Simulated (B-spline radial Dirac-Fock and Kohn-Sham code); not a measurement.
**Electron momentum distribution of U⁵⁶⁺: Compton profiles**

System: uranium as U⁵⁶⁺, [Ar] 3d10 4s2 4p6.

Input of the calculation (task.json; shells as n, l, electrons):

```json
{"items": [{
  "Z": 92,
  "q": 56,
  "cfg": [[1, 0, 2], [2, 0, 2], [2, 1, 6], [3, 0, 2], [3, 1, 6], [3, 2, 10], [4, 0, 2], [4, 1, 6]],
  "A": 238,
  "rrms": 5.8571,
  "do": ["scatter"],
  "s": [0.0, 0.05, 0.1, 0.15, 0.2, 0.25, 0.3, 0.35, 0.4, 0.45, 0.5, 0.6, 0.7, 0.8, 0.9, 1.0, 1.1, 1.2, 1.4, 1.6, 1.8, 2.0, 2.5, 3.0, 3.5, 4.0, 5.0, 6.0],
  "pz": [0, 0.1, 0.13, 0.18, 0.24, 0.32, 0.43, 0.58, 0.77, 1.0, 1.4, 1.8, 2.5, 3.3, 4.4, 5.9, 7.9, 11.0, 14.0, 19.0, 25.0],
  "hv_scatter": [10000, 17479.3, 20000, 30000, 50000, 200000, 500000, 1000000]
}]}
```

Command: `python xray_run.py task.json out`

Level of theory: the impulse approximation on Dirac-Fock orbitals of the configuration average with a finite nucleus; a radial B-spline solver. pz is in atomic units of momentum; subshell profiles are per electron, for a selection of subshells; open shells are spread over both j values by their weights.

```tsv
pz	J total	J 2p1/2	J 3s1/2	J 4p1/2	J 4p3/2
0	1.309	0.0128	0.0568	0.0622	0.0665
0.58	1.305	0.0128	0.0565	0.0622	0.0665
0.77	1.301	0.0128	0.0563	0.0622	0.0664
1	1.296	0.0128	0.0559	0.0622	0.0664
1.4	1.283	0.0128	0.0551	0.0620	0.0662
1.8	1.266	0.0128	0.0540	0.0617	0.0658
2.5	1.227	0.0128	0.0515	0.0606	0.0642
3.3	1.167	0.0128	0.0478	0.0578	0.0605
4.4	1.064	0.0128	0.0419	0.0511	0.0517
5.9	0.9103	0.0128	0.0330	0.0378	0.0356
7.9	0.7352	0.0127	0.0218	0.0199	0.0169
11	0.5683	0.0125	0.0101	0.00706	0.00720
14	0.4540	0.0122	0.00554	0.00593	0.00680
19	0.2891	0.0112	0.00457	0.00412	0.00341
25	0.1681	0.00950	0.00380	0.00120	0.000813
```

J(0) = 1.309. The 4p3/2 subshell gives the largest part, 20 %.

Mean momentum ⟨p⟩ by subshell (a.u.): 1s1/2 111, 2s1/2 39.6, 2p1/2 51.4, 2p3/2 41.4, 3s1/2 20.1, 3p1/2 23.8, 3p3/2 20.9, 3d3/2 24.9, 3d5/2 24.1, 4s1/2 12.3, 4p1/2 13.8, 4p3/2 12.7.
